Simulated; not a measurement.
Total energies of C2H9IN2OZr (`C[N](C)[Zr]([NH2])([OH])[I]`).

Z-matrix (Å, degrees):
```
Zr
N 1 2.021
N 1 2.011 2 107.6
O 1 1.924 2 109.1 3 -120.5
C 1 3.172 2 88.3 3 1.7
C 1 2.913 2 134.5 3 -2.8
I 1 2.780 2 111.3 3 114.7
H 2 1.012 1 123.9 3 -71.5
H 2 1.011 1 126.8 3 118.6
H 4 0.954 1 151.9 2 141.5
H 5 1.099 1 121.9 2 110.4
H 5 1.099 1 123.3 2 -103.4
H 5 1.091 1 82.8 2 3.3
H 6 1.098 1 124.5 2 87.8
H 6 1.099 1 125.5 2 -75.4
H 6 1.098 1 72.0 2 -174.2
```

The species carries charge 0 and has multiplicity 1. Correlated methods include outer-core shells of I, Zr, which these sets cover unevenly. Zr, I takes the def2 core potential. The structure was optimised at the PBE0-D4/def2-TZVP level. It is one conformer, not always the lowest. Basis def2-TZVPP.

RPA on PBE orbitals: Hartree–Fock energy of these orbitals -608.16144 Eh, correlation -2.78107 Eh (frozen core).

```csv
functional,energy without D4 (Eh),D4 term (kJ/mol)
PBE,-611.12630,-42.8
revPBE,-611.44300,-108.9
BLYP,-611.27045,-88.1
r2SCAN,-611.44730,-11.6
PBE0,-611.14305,-37.5
r2SCANh,-611.40601,-12.6
r2SCAN0,-611.34626,-13.9
HSE06 (plane-wave form),-611.12635,-35.6
CAM-B3LYP,-611.29481,-39.1
LC-ωPBE,-611.33866,–
ωB97X-V,-611.32418,–
ωB97M-V,-611.23507,–
B2PLYP,-610.99159,–
PBE-QIDH,-610.90280,–
```

Question: Give the same for LDA (SPW92), B97M-V, B3LYP, BHLYP. (Best estimate.)

Answer: Computed: 
```
 functional  energy without D4 (Eh)  D4 term (kJ/mol)
LDA (SPW92)              -608.73258                 –
     B97M-V              -611.40711                 –
      B3LYP              -611.57094             -68.2
      BHLYP              -611.15135             -58.9
```

B3LYP takes the VWN-RPA correlation (the form of Gaussian; ORCA's B3LYP/G). HSE06 is the plane-wave form, built on full-range PBE exchange. The double hybrids freeze the cores in their second-order part.

LC-ωPBE has ω = 0.4 bohr⁻¹.

Wall times of runs on this molecule (16 atoms): PBE0-D4/def2-TZVPP single point, 4.7 s; LC-wPBE/def2-TZVPP single point, 6 s; B97M-V/def2-TZVPP single point, 7.5 s; wB97M-V/def2-TZVPP single point, 12 s; PBE0-D4/def2-TZVP relaxation, 1.8 min; PBE0-D4/def2-TZVP vibrational analysis, 9.3 min. They ran on one NVIDIA H100 GPU, with 4 threads (processor not recorded). Some GPUs were shared, so the times are rough. The program was a development build.
